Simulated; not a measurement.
Correlation energies from several functionals, in hartree. Species: Sn4+ [Kr] 4d10; Zn [Ar] 3d10 4s2; H 1s1; Ru3+ [Kr] 4d5. Calculated with a radial shooting solver on a logarithmic mesh with Libxc functionals: non-relativistic Kohn-Sham, PBE, spin-polarised, spherical densities, point nucleus. Every spin shell is full or empty, so the densities are truly spherical. Functionals are evaluated on that one density, not self-consistently.

\begin{tabular}{lrrrr}
functional & Sn4+ & Zn & H & Ru3+ \\ \hline
PW92 & -4.5805 & -2.6529 & -0.021956 & -3.9149 \\
PBE & -2.5474 & -1.4010 & -0.0057073 & -2.1351 \\
PBEsol & -2.8763 & -1.6077 & -0.0076592 & -2.4247 \\
P86 & -2.8795 & -1.5954 & -0.0023858 & -2.4175 \\
PW91 & -2.7555 & -1.5212 & -0.0063223 & -2.3158 \\
OP (B88) & -2.3539 & -1.3753 & 0 & -1.9855 \\
TPSS & -2.5493 & -1.4054 & 0 & -2.1363 \\
revTPSS & -2.5757 & -1.4296 & 0 & -2.1615 \\
SCAN & -2.5180 & -1.4250 & 0 & -2.1212 \\
r2SCAN & -2.5316 & -1.4339 & 0 & -2.1366 \\
Tao-Mo & -2.4625 & -1.3362 & 0 & -2.0545 \\
\end{tabular}

Time and hardware: 4 timed runs behind this needed 0.08 to 0.22 s of wall time each, on one thread (processor not recorded).
